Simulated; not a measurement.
Nudged elastic band run: Si16H7F

Input:

```yaml
crystal:
  lattice:
    - [7.67918, 0.0, 0.0]
    - [3.83959, 6.650365, 0.0]
    - [0.0, 0.0, 17.868765]
  atoms:
    - { symbol: H, position: [0.1666667, 0.1666667, 0.0559636] }
    - { symbol: H, position: [0.6666667, 0.1666667, 0.0559636] }
    - { symbol: H, position: [0.1666667, 0.6666667, 0.0559636] }
    - { symbol: H, position: [0.6666667, 0.6666667, 0.0559636] }
    - { symbol: Si, position: [0.1666667, 0.1666667, 0.1399089] }
    - { symbol: Si, position: [0.6666667, 0.1666667, 0.1399089] }
    - { symbol: Si, position: [0.1666667, 0.6666667, 0.1399089] }
    - { symbol: Si, position: [0.6666667, 0.6666667, 0.1399089] }
    - { symbol: Si, position: [-0.16653118, 0.33306801, 0.18198406] }
    - { symbol: Si, position: [0.33335244, 0.33330252, 0.1821856] }
    - { symbol: Si, position: [-0.16658849, 0.833555, 0.18197422] }
    - { symbol: Si, position: [0.333095, 0.83339465, 0.18198318] }
    - { symbol: Si, position: [-0.16736563, 0.3347341, 0.313155] }
    - { symbol: Si, position: [0.33329777, 0.33339437, 0.31322471] }
    - { symbol: Si, position: [-0.16732362, 0.83260497, 0.3131238] }
    - { symbol: Si, position: [0.33476185, 0.83254886, 0.31312335] }
    - { symbol: Si, position: [3.94e-06, 1.208e-05, 0.35389052] }
    - { symbol: Si, position: [0.49975822, 0.00043108, 0.3556695] }
    - { symbol: Si, position: [0.00049106, 0.49977213, 0.35573275] }
    - { symbol: Si, position: [0.49986118, 0.49971298, 0.35580766] }
    - { symbol: H, position: [-0.00032092, 0.50011923, 0.43995636] }
    - { symbol: H, position: [0.50019034, 0.50000703, 0.44003512] }
    - { symbol: F, position: [1.00082248, -0.00035392, 0.44508384] }
    - { symbol: H, position: [0.49990537, -0.00020147, 0.43991709] }
basis:
  ecutwfc: 420.0
kpoints:
  mp_grid: { grid: [2, 2, 1] }
hamiltonian:
  xc: pbesol
  pseudopotentials: { kind: paw, paw: { folder: soft_1 } }
scf:
  occupations: { method: gaussian, width: 0.02 }
  lower_state_search: "off"
neb:
  images: 3
  f_tol: 0.03
  initial_path: idpp
  max_iterations: 52
  spring: 1.0
  constraints: [{ sites: [0, 1, 2, 3, 4, 5, 6, 7] }]
  final_atoms:
    - { symbol: H, position: [0.16666666, 0.16666666, 0.05596358] }
    - { symbol: H, position: [0.66666664, 0.16666666, 0.05596358] }
    - { symbol: H, position: [0.16666666, 0.66666663, 0.05596358] }
    - { symbol: H, position: [0.66666664, 0.66666663, 0.05596358] }
    - { symbol: Si, position: [0.16666666, 0.16666666, 0.13990894] }
    - { symbol: Si, position: [0.66666664, 0.16666666, 0.13990894] }
    - { symbol: Si, position: [0.16666666, 0.66666663, 0.13990894] }
    - { symbol: Si, position: [0.66666664, 0.66666663, 0.13990894] }
    - { symbol: Si, position: [-0.16669611, 0.33334002, 0.18225336] }
    - { symbol: Si, position: [0.3334139, 0.33310082, 0.18203243] }
    - { symbol: Si, position: [-0.16692291, 0.83342243, 0.18196545] }
    - { symbol: Si, position: [0.33341318, 0.83346883, 0.18213757] }
    - { symbol: Si, position: [-0.1671253, 0.33326841, 0.31332496] }
    - { symbol: Si, position: [0.33229521, 0.33453963, 0.31321262] }
    - { symbol: Si, position: [-0.16578715, 0.83252633, 0.31310157] }
    - { symbol: Si, position: [0.33217659, 0.83270591, 0.31338393] }
    - { symbol: Si, position: [-0.00091577, 0.00036265, 0.35586363] }
    - { symbol: Si, position: [0.49972334, -6.605e-05, 0.35413027] }
    - { symbol: Si, position: [-0.00063822, 0.49971963, 0.35582512] }
    - { symbol: Si, position: [0.4999784, 0.499683, 0.35589812] }
    - { symbol: H, position: [-0.00032673, 0.50042001, 0.44004571] }
    - { symbol: H, position: [0.49944584, 0.49963413, 0.4401203] }
    - { symbol: F, position: [0.50044689, 1.00003066, 0.44531211] }
    - { symbol: H, position: [0.9985812, 0.99967141, 0.44008376] }
  order_check: true
```

Launched with:

```bash
$ dft run input.yaml --threads 1 --pin off --max-ram 3072MiB --backend cpu --events-out ev --progress --plain --runs-dir out
```

Output, in part (warnings, iteration lines):

```
NEB end point (image 0): max|allowed force component| = 1.750e-2 eV/Å (the criterion of neb.relax_end_points is 1.000e-2)
NEB end point (image 4): max|allowed force component| = 6.573e-3 eV/Å (the criterion of neb.relax_end_points is 1.000e-2)
NEB iter   1: max|band force component| = 1.519e0 eV/Å  barrier→ = 10.0642 eV  barrier← = 10.0643 eV  Δτ_max = 0.2000 Å  (105 SCF iters)
NEB iter   2: max|band force component| = 1.909e0 eV/Å  barrier→ = 9.2641 eV  barrier← = 9.2641 eV  Δτ_max = 0.2000 Å  (47 SCF iters)
NEB iter   3: max|band force component| = 2.404e0 eV/Å  barrier→ = 8.6821 eV  barrier← = 8.6821 eV  Δτ_max = 0.2000 Å  (53 SCF iters)
NEB iter   4: max|band force component| = 2.864e0 eV/Å  barrier→ = 7.8871 eV  barrier← = 7.8872 eV  Δτ_max = 0.2000 Å  (51 SCF iters)
NEB iter   5: max|band force component| = 4.984e0 eV/Å  barrier→ = 6.4420 eV  barrier← = 6.4420 eV  Δτ_max = 0.2000 Å  (58 SCF iters)
NEB iter   6: max|band force component| = 4.758e0 eV/Å  barrier→ = 5.5864 eV  barrier← = 5.5865 eV  Δτ_max = 0.2000 Å  (54 SCF iters)
NEB iter   7: max|band force component| = 3.757e1 eV/Å  barrier→ = 7.0152 eV  barrier← = 7.0153 eV  Δτ_max = 0.1013 Å  (53 SCF iters)
NEB iter   8: max|band force component| = 2.952e0 eV/Å  barrier→ = 4.9039 eV  barrier← = 4.9039 eV  Δτ_max = 0.2000 Å  (46 SCF iters)
[... lines left out ...]
NEB iter  52: max|band force component| = 1.564e-1 eV/Å  barrier→ = 3.1526 eV  barrier← = 3.1527 eV  CI = image 2  Δτ_max = 0.2000 Å  (24 SCF iters)
Error: NEB band did not converge after 52 iterations: max|band force component| = 1.56e-1 eV/Å (threshold 3.0e-2); raise `neb.max_iterations` in a new run, which can start from the last band evaluated (`neb.initial_path`, with `crystal.atoms` and `neb.final_atoms` set to its first and last images), …
```

The run ended unconverged. The band didn't meet its force threshold, so its energies are provisional: the largest band force was still 0.16 eV/Å, and over the last iterations the top stayed at 3.15 eV. Neighbouring images lie up to 5.8 Å apart, so the band is torn or far too coarse. Limits of this set-up: coarse k mesh, thin slab, slab without dipole correction, no dispersion correction for a molecule that may bind weakly, PAW files made for another functional.

Final band (atoms are numbered from 1 in the order of the input):

| image | path coordinate (Å) | energy (eV) | Si17–F23 (Å) | Si18–H24 (Å) | Si17–H24 (Å) |
| --- | --- | --- | --- | --- | --- |
| 0 | 0.00 | 0.00 | 1.63 | 1.51 | 4.13 |
| 1 | 4.61 | 2.40 | 1.63 | 5.41 | 4.58 |
| 2 | 9.23 | 3.15 | 5.22 | 4.46 | 4.64 |
| 3 | 15.05 | 2.39 | 4.42 | 5.07 | 6.21 |
| 4 | 20.89 | 0.00 | 4.15 | 4.13 | 1.50 |

Run time: 41 min on 1 thread of Arm Neoverse V1, with other jobs on the host, peak memory 1.3 GiB.
